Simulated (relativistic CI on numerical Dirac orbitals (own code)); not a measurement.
Calculated at this level of theory: Dirac-Coulomb-Breit CI, separate exchange-only KLI orbitals for each configuration, QED by a radiative potential, unscaled Slater integrals (own radial code, finite nucleus).

Configurations in the expansion (outside the closed core [Kr] 4d10 4f14): 5s²5p⁶5d⁴, 5s²5p⁶5d³5f, 5s²5p⁵5d⁵, 5s²5p⁶5d³5g, 5s²5p⁶5d³6s, 5s²5p⁵5d⁴5f, 5s5p⁶5d⁵, 5s²5p⁶5d²5f6s, 5s²5p⁶5d³6p, 5s²5p⁵5d⁴5g, 5s5p⁶5d⁴5f, 5s²5p⁶5d²5f5g, 5s²5p⁶5d²6s6p, 5s²5p⁶5d³6d, 5s²5p⁶5d³7s, 5s²5p⁶5d²6s², 5s²5p⁶5d5f6s², 5s²5p⁶5d5g6s², 5s²5p⁵5d²5f6s², 5p⁶5d⁶, 5p⁵5d⁷, 5p⁵5d⁶5f. Double excitations out of closed p, d and f shells are left out; levels of such configurations are missing from the list, as are those of other unlisted configurations, and high levels can miss mixing partners. These lack a partner that the ground configuration has and come out too high: 5s²5p⁵5d⁴5g.

At this charge energies of transitions that change n are usually good to better than 1 %, and those within a shell (Δn = 0) to a few per cent.

Outline of the computed level scheme of Fl XLIII. Lowest level of each configuration: 5s²5p⁶5d⁴ ³P0 at 0.000 eV; 5s²5p⁵5d⁵ ³F°4 at 218.453 eV; 5s²5p⁶5d³5f ³H°4 at 258.149 eV.

Some strong electric-dipole decays among the lowest 45 levels: 5s²5p⁵5d⁵ ³D°1 → 5s²5p⁶5d⁴ ³P0 (4.9e+11 s⁻¹); 5s²5p⁵5d⁵ ⁵P°2 → 5s²5p⁶5d⁴ ⁵D1 (2.4e+10 s⁻¹); 5s²5p⁵5d⁵ ³D°1 → 5s²5p⁶5d⁴ ⁵D2 (2.1e+10 s⁻¹); 5s²5p⁵5d⁵ ³P°2 → 5s²5p⁶5d⁴ ³F3 (1.2e+10 s⁻¹); 5s²5p⁵5d⁵ ³F°4 → 5s²5p⁶5d⁴ ³F4 (1.1e+10 s⁻¹); 5s²5p⁵5d⁵ ⁵P°3 → 5s²5p⁶5d⁴ ⁵D2 (1.1e+10 s⁻¹); 5s²5p⁵5d⁵ ³D°3 → 5s²5p⁶5d⁴ ⁵D2 (7.2e+09 s⁻¹); 5s²5p⁵5d⁵ ³D°3 → 5s²5p⁶5d⁴ ³F4 (6.2e+09 s⁻¹).

LS names give the leading component of a level, which can be under half, so a name can repeat, a term be missing and a line seem to break the LS rules.

The run behind this needed 19 s (wall time) on one thread of Arm Neoverse V1. The host was shared with other jobs.
